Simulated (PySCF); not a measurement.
**[Y(CO3)]+ at several levels of theory**

Computed with PySCF 2.14.0 (density fitting, no spin-orbit coupling) at the geometry relaxed with PBE0:

```xyz
5
[Y(CO3)]+ (singlet)
Y     0.0000    0.0000   -0.7843
O     1.1003    0.0000    0.8697
O    -1.1003    0.0000    0.8697
C     0.0000    0.0000    1.7031
O     0.0000    0.0000    2.8765
```

| level | basis | state | HOMO (eV) | gap (eV) | charge on Y1 (e) | dipole about the centre of mass (D) | largest force component (eV/Å) |
| --- | --- | --- | --- | --- | --- | --- | --- |
| PBE0 | Y def2-SVP with ECP28, O def2-SVP, C def2-SVP | singlet | -12.59 | 4.36 | 1.40 | 12.03 | 0.02 |
| wB97X | the same | singlet | -14.87 | 8.87 | 1.44 | 12.67 | 0.10 |
| PBE0 | Y def2-TZVP with ECP28, O def2-TZVP, C def2-TZVP | singlet | -12.58 | 4.38 | 1.61 | 12.11 | 0.33 |

Charges are Mulliken's, which hang on the basis. The relaxation used the grid (50, 194), these runs (75, 302) or, all-electron (x2c bases, spin-free X2C Hamiltonian), (99, 590).

**Question.** What does BP86 with Y def2-SVP with ECP28, O def2-SVP, C def2-SVP give here?

**Answer.** state singlet, HOMO (eV) -11.12, gap (eV) 2.34, charge on Y1 (e) 1.28, dipole about the centre of mass (D) 11.11, largest force component (eV/Å) 1.56. Time: 3.1 s on 2 threads of Arm Neoverse V2, on a shared host, from an already converged density.

In the first row's basis the gap widens with exact exchange: 2.3 eV for BP86 (none); 4.4 eV for PBE0 (a fixed share); 8.9 eV for wB97X (rising or full at long range).
